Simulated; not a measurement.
Reaction (substitution at a C–C bond): `FC[C@@]1(F)O[C@H]1F` + `[CH3][GaH][NH2]` → `[CH3][GaH][NH]CF` + `F[C@@H]1O[C@H]1F`

Gas-phase electronic energies from the program, PBE0-D4/def2-TZVP geometries. CCSD(T)/CBS is the MP2 limit (def2-TZVPP, def2-QZVPP) plus CCSD(T) − MP2 in def2-TZVPP, frozen cores. For Ga outer-core shells are correlated without core-valence functions, which leaves a few kJ/mol of doubt a bond. Scalar relativity is left out up to krypton. One conformer a species, not always the lowest.

```json
{"species": "`FC[C@@]1(F)O[C@H]1F`", "HF/def2-QZVPP energy (Eh)": "-488.70707"}
{"species": "`[CH3][GaH][NH2]`", "HF/def2-QZVPP energy (Eh)": "-2019.16254"}
{"species": "`[CH3][GaH][NH]CF`", "HF/def2-QZVPP energy (Eh)": "-2157.11134"}
{"species": "`F[C@@H]1O[C@H]1F`", "HF/def2-QZVPP energy (Eh)": "-350.75422"}
```

Question: Work out ΔE.

Answer: ΔE = (-2157.11134) + (-350.75422) − (-488.70707) − (-2019.16254) = 0.00405 Eh = +10.6 kJ/mol. CCSD(T)/CBS gives +12.0 kJ/mol.

Largest T1 diagnostic among the species: 0.013.

Wall-clock times of runs on species here: CCSD(T)/def2-TZVPP single point (4 runs), 25 s to 7.5 min each. They ran on 2 to 4 threads of various Arm Neoverse and Intel Xeon processors (where recorded). Some shared hosts; development build.
